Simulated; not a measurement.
```yaml
crystal:
  periodic: [false, false, false]
  atoms:
    - {symbol: N, position_ang: [1.890944, -1.756275, 0.777173]}
    - {symbol: C, position_ang: [1.079869, -0.995327, 0.477889]}
    - {symbol: Sn, position_ang: [-0.400982, 0.403927, -0.017820]}
    - {symbol: Cl, position_ang: [-2.100987, -0.778781, -1.008918]}
    - {symbol: Cl, position_ang: [0.523530, 1.791163, -1.596412]}
    - {symbol: H, position_ang: [-0.950274, 1.271294, 1.321887]}
basis:
  gaussian: {orbitals: def2-TZVP}
hamiltonian: {xc: {name: M06-2X}, dispersion: d3bj}
```

```sh
$ dft run in.yaml --threads 4 --pin off --events-out ev --progress --plain --max-ram 10444MiB
```

It prints (some lines left out):

```
Error: YAML parse error: error: line 12 column 19: hamiltonian.xc: no functional is named "M06-2X"; the names, which are not case-sensitive, are SVWN5, SPW92, PBE, PBE0, PBEsol, revPBE, revPBE0, RPBE, rPW86-PBE, HSE06, wPBEh, LC-wPBE, HISS, HF, BLYP, B3LYP, B3LYP5, BHLYP, CAM-B3LYP, r2SCAN, r2SCANh, r2SCAN0, r2SCAN50, B97, wB97, wB97X, wB97X-V, B97M-V, wB97M-V, B2PLYP, B2GP-PLYP, PBE0-DH, PBE-QIDH
10 | basis:
11 |   gaussian: {orbitals: def2-TZVP}
12 | hamiltonian: {xc: {name: M06-2X}, dispersion: d3bj}
```

**Question.** What is wrong with this run?

**Answer.** The method's name isn't one that the program takes here. The program refused the input.

HSE06 is defined as in plane-wave codes.
